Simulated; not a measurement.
The numbers below are computed, except where a source is named.
Al V, configuration [He] 2s2 2p5. Code: a radial shooting solver on a logarithmic mesh with Libxc functionals. Model: non-relativistic Kohn-Sham, PW91, spin-polarised, spherical densities, point nucleus; open shells are filled with parallel spins first.

Local quantities along the radius. ELF = 1/(1 + alpha^2) is the electron localisation function; alpha = (tau - tau_W)/tau_unif compares the Pauli kinetic energy density with that of the uniform gas (summed over spins).

r (bohr),ELF,alpha
0.004858,1.000,0.007369
0.006127,1.000,0.007704
0.007726,1.000,0.008149
0.009744,1.000,0.008748
0.01229,1.000,0.009571
0.0155,1.000,0.01072
0.01954,1.000,0.01238
0.02465,1.000,0.01486
0.03108,1.000,0.01872
0.0392,0.999,0.02509
0.04943,0.999,0.03633
0.06234,0.997,0.05793
0.07862,0.989,0.1038
0.09915,0.957,0.2121
0.125,0.808,0.4879
0.1577,0.436,1.136
0.1989,0.203,1.980
0.2508,0.237,1.794
0.3163,0.507,0.9867
0.3989,0.762,0.5590
0.503,0.854,0.4130
0.6344,0.866,0.3937
0.8,0.818,0.4724
1.009,0.658,0.7215
1.272,0.324,1.445
1.605,0.061,3.926
2.024,0.004,15.66
2.552,0.000,100.6

On this mesh the ELF has minima near r = 0.22 bohr, which separate the shells, and maxima near 0.57 (0.87).

The run behind this took 0.08 s of wall time on one thread of Arm Neoverse V2. The host was shared with other jobs, which can slow a run.
